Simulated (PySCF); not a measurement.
C6H9O (doublet state).
Structure used (GFN2-xTB), in Å, numbered top down from 1:
```xyz
16
C6H9O angstrom
C      2.5388   -0.2877    0.6201
O      1.5599    0.6962    0.3917
C      0.3140    0.2556    0.0812
C     -0.1769   -1.0265   -0.0577
C     -1.5150   -0.9968   -0.3826
C     -2.0045    0.4133   -0.4821
C     -0.7653    1.2692   -0.1644
H      3.4588    0.2461    0.8533
H      2.2660   -0.9315    1.4630
H      2.6920   -0.9095   -0.2683
H      0.3940   -1.9297    0.0674
H     -2.1454   -1.8486   -0.5486
H     -2.8188    0.6012    0.2241
H     -2.3983    0.6258   -1.4806
H     -0.4955    1.9319   -0.9901
H     -0.9115    1.9001    0.7156
```

The hyperfine couplings belong to this conformer and change with its torsions.

Identity: `COC1=C[CH]CC1` [radical].

Level of theory: UKS B3LYP, pcH-1 on C H O, non-relativistic, mean-field spin-orbit, GIAO (PySCF 2.14.0). Isolated species at its GFN2-xTB geometry (one conformer only). Couplings are sensitive to structure, and on GFN2-xTB geometries they can be far from those on DFT ones. No stability test was run, so a lower SCF solution isn't excluded.

Task: Where do the isotropic ENDOR lines of H13/H14, H15/H16, H12, H11 and H8/H9/H10 fall at 344.6 mT, to first order?

Result: ν± = |νn ± a/2|, one line for each electron-spin manifold; νn = |g_N| × 7.62259 MHz/T × B.

```json
{"nuclei": "H13/H14", "isotope": "1H", "g_N": "5.5857", "νn (MHz)": "14.67", "a_iso (MHz)": "66.56", "lower line (MHz)": "18.61", "upper line (MHz)": "47.95"}
{"nuclei": "H15/H16", "isotope": "1H", "g_N": "5.5857", "νn (MHz)": "14.67", "a_iso (MHz)": "55.19", "lower line (MHz)": "12.92", "upper line (MHz)": "42.27"}
{"nuclei": "H12", "isotope": "1H", "g_N": "5.5857", "νn (MHz)": "14.67", "a_iso (MHz)": "-44.89", "lower line (MHz)": "7.77", "upper line (MHz)": "37.12"}
{"nuclei": "H11", "isotope": "1H", "g_N": "5.5857", "νn (MHz)": "14.67", "a_iso (MHz)": "8.96", "lower line (MHz)": "10.19", "upper line (MHz)": "19.15"}
{"nuclei": "H8/H9/H10", "isotope": "1H", "g_N": "5.5857", "νn (MHz)": "14.67", "a_iso (MHz)": "4.00", "lower line (MHz)": "12.67", "upper line (MHz)": "16.67"}
```

Task: Which pairs are centred on the nuclear Larmor frequency, and which on half the coupling?

Result: Centred on νn, since |a| < 2νn: H11 and H8/H9/H10. Centred on |a|/2 and split by 2νn: H13/H14, H15/H16 and H12.

Task: At what field would the lower line of H13/H14 fall to zero frequency?

Result: Where νn = |a|/2, that is B = 33.28 MHz/(5.5857 × 7.62259 MHz/T) = 782 mT, as far as first order holds there.

Class means assume fast exchange of nuclei equivalent by connectivity; if that motion is slow, each nucleus keeps its own coupling. The three 1H nuclei of mean +4.0 MHz run from -1.2 to 6.6 MHz in the frozen geometry.

Cost: the PySCF run behind this (16 atoms in its input) took 49 s (wall time) on one thread of Arm Neoverse V2, with a peak memory of 0.97 GiB. The host was shared with other jobs.
